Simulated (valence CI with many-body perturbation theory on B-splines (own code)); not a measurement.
The numbers below are computed, except where a source is named.
## Sensitivity of CI+MBPT for Bh³⁺

Method: valence CI with perturbative core correlation (CI+MBPT): four valence electrons over a frozen Dirac-Fock core [Rn] 5f14, a basis of 6 s, 6 p, 5 d, 5 f, 1 g functions for each j, with the one-electron correlation potential Σ1, the two-electron term Σ2, the three-electron term Σ3, Breit, model QED; selected CI, second order for the rest, scaled by the run's own slope (own B-spline code, finite nucleus).

No measured spectrum was set against this ion. As an estimate, terms of the open shell hold to 2 to 4 % of their energy, and close levels can change places; different configurations can be misplaced against each other by 1,000 to 8,000 cm⁻¹. Only levels of the ground parity were solved; by the run's estimate the other parity begins above the list, which can be wrong where configurations are misplaced.

The reference run has the lowest level (6d3/2^4) J=0 and an ionisation energy of 37.4651 eV. Its largest variational space holds 10000 state functions.

Levels are named by their leading jj configuration (3d3/2^4 stands for four electrons in 3d with j = 3/2), which in mixed levels can hold well under half, so a name can repeat and another be missing. Letters in brackets count levels of one name in rising energy.

Changed runs:
A. correlating orbitals by l 3 3 3 3 1 → 6 5 3 2 1; Breit term on → off; QED terms on → off
B. factor on the speed of light 1 → 10; QED terms on → off
C. Breit term on → off; QED terms on → off
D. scale of Σ2 1 → -1 (bad on purpose)

Excitation energies of the reference run in cm⁻¹, and shifts in cm⁻¹:

```csv
Level,Reference,A,C,D
(6d3/2^3 7s) J=1,8141,-495,-474,-5855
(6d3/2^3 6d5/2) J=1,10438,-16,-2.2,-756
(6d3/2^3 7s) J=2,11383,-581,-562,-6665
(6d3/2^3 6d5/2) J=2,16064,+50,+64,
(6d3/2^3 6d5/2) J=3,18978,-101,-82,
(6d3/2^3 6d5/2) J=4,19135,+154,+167,
(6d3/2^2 6d5/2 7s) J=3,20241,-245,-224,
(6d3/2^2 6d5/2 7s) J=2,21780,-403,-388,
(6d3/2^2 6d5/2^2) J=0,22756,+5.7,+16,-3651
(6d3/2^2 6d5/2 7s) J=1 [a],23420,-274,-261,-4821
(6d3/2^2 6d5/2^2) J=2 [a],24336,-275,-269,
(6d3/2^2 6d5/2 7s) J=4 [a],25288,-439,-416,
Ionisation energy (eV),37.4651,+0.0068,+0.0080,-0.8412
```

A blank means that the level has no clear partner in that run.

Run B ends with another lowest level, (6d3/2^2 6d5/2^2) J=0, and an ionisation energy of 38.9022 eV.

Timing: 5 timed runs behind this needed 74 to 90 s of wall time each (median 83 s), on one thread of Arm Neoverse V2. The hosts were shared with other jobs, which can slow a run.
